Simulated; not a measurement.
The numbers below are computed, except where a source is named.
The radon ion Rn4+, 82 electrons, occupied as [Hg] 6p2. Level of theory: Dirac Kohn-Sham, LDA (Slater exchange, Perdew-Wang correlation), spin-unpolarised, spherical densities, point nucleus; open shells fill j = l - 1/2 first (a radial shooting solver on a logarithmic mesh with Libxc functionals).

Unscreened Slater integrals over Kohn-Sham orbitals (hartree). Large and small components are both included. Empty in this configuration: 6p3/2.

\begin{tabular}{lr}
integral & value \\ \hline
F0(6p1/2,6p1/2) & 0.45966 \\
F0(6p1/2,6s1/2) & 0.48384 \\
G1(6p1/2,6s1/2) & 0.33164 \\
F0(6p1/2,5d5/2) & 0.54895 \\
G3(6p1/2,5d5/2) & 0.075845 \\
F0(6p1/2,5d3/2) & 0.55179 \\
G1(6p1/2,5d3/2) & 0.080067 \\
F0(6p1/2,6p3/2) & 0.43716 \\
G2(6p1/2,6p3/2) & 0.23271 \\
F0(6s1/2,6s1/2) & 0.51398 \\
F0(6s1/2,5d5/2) & 0.60057 \\
G2(6s1/2,5d5/2) & 0.12183 \\
F0(6s1/2,5d3/2) & 0.60432 \\
G2(6s1/2,5d3/2) & 0.11101 \\
F0(6s1/2,6p3/2) & 0.45649 \\
G1(6s1/2,6p3/2) & 0.27869 \\
F0(5d5/2,5d5/2) & 0.83164 \\
F2(5d5/2,5d5/2) & 0.43941 \\
F4(5d5/2,5d5/2) & 0.29670 \\
F0(5d5/2,5d3/2) & 0.84434 \\
F2(5d5/2,5d3/2) & 0.44560 \\
G2(5d5/2,5d3/2) & 0.44464 \\
G4(5d5/2,5d3/2) & 0.30037 \\
F0(5d5/2,6p3/2) & 0.50711 \\
F2(5d5/2,6p3/2) & 0.17183 \\
G1(5d5/2,6p3/2) & 0.057015 \\
G3(5d5/2,6p3/2) & 0.052949 \\
F0(5d3/2,5d3/2) & 0.85780 \\
F2(5d3/2,5d3/2) & 0.45303 \\
F0(5d3/2,6p3/2) & 0.50941 \\
F2(5d3/2,6p3/2) & 0.16706 \\
G1(5d3/2,6p3/2) & 0.051372 \\
G3(5d3/2,6p3/2) & 0.048967 \\
F0(6p3/2,6p3/2) & 0.41880 \\
F2(6p3/2,6p3/2) & 0.23161 \\
\end{tabular}

The run behind this needed 0.24 s on one thread (processor not recorded).
